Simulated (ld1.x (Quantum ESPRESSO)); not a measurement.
# Scattering properties, TM semilocal potential for H

```json
{"Element": "hydrogen", "Generator": "ld1.x (Quantum ESPRESSO) 7.5", "Type": "norm-conserving Troullier–Martins (semilocal form)", "Functional": "PBE", "Relativity": "scalar-relativistic", "Frozen core": "none", "Valence charge": "1", "Reference configuration": "1s1", "Partial waves": "1s (bound): rc 0.85 bohr; 2p channel at -0.15 Ry: rc 0.85 bohr", "Local potential": "the p channel", "Core correction": "none"}
```

The phase is arctan(r·u′/u) with u = r·R(r), unwrapped; energies in Ry, scanned from -2 to 5 Ry. A pole is an energy at which the radial function vanishes at the test radius. The pseudo phase is shifted by a multiple of π to meet the all-electron one at the reference energy, and phase errors are pseudo minus all-electron; the curves can meet again beyond the range given. Levels narrower than the energy grid can be missing from the lists of poles.

Q: For each channel, where are the poles, and over which energies does the pseudopotential scatter like the atom?

A:

| channel | radius (bohr) | reference energy (Ry) | poles, all-electron | poles, pseudo | unbroken range about the reference energy with phases within 0.05 rad | phase error 1 Ry above the reference energy (rad) |
| --- | --- | --- | --- | --- | --- | --- |
| s | 0.94 | -0.48 | none | none | the whole range | +0.000 |
| p | 0.94 | -0.15 | none | none | the whole range | +0.000 |

Phases in the p channel:

```tsv
E (Ry)	all-electron	pseudo
-2.00	1.107	1.107
-1.52	1.088	1.088
-1.04	1.068	1.068
-0.56	1.045	1.045
-0.08	1.020	1.020
0.40	0.991	0.991
0.88	0.959	0.959
1.36	0.922	0.922
1.84	0.879	0.879
2.32	0.831	0.831
2.80	0.774	0.774
3.28	0.707	0.707
3.76	0.629	0.629
4.24	0.536	0.537
4.72	0.428	0.428
```

Timing: the calculation behind this took 0.17 s on one thread (processor not recorded).
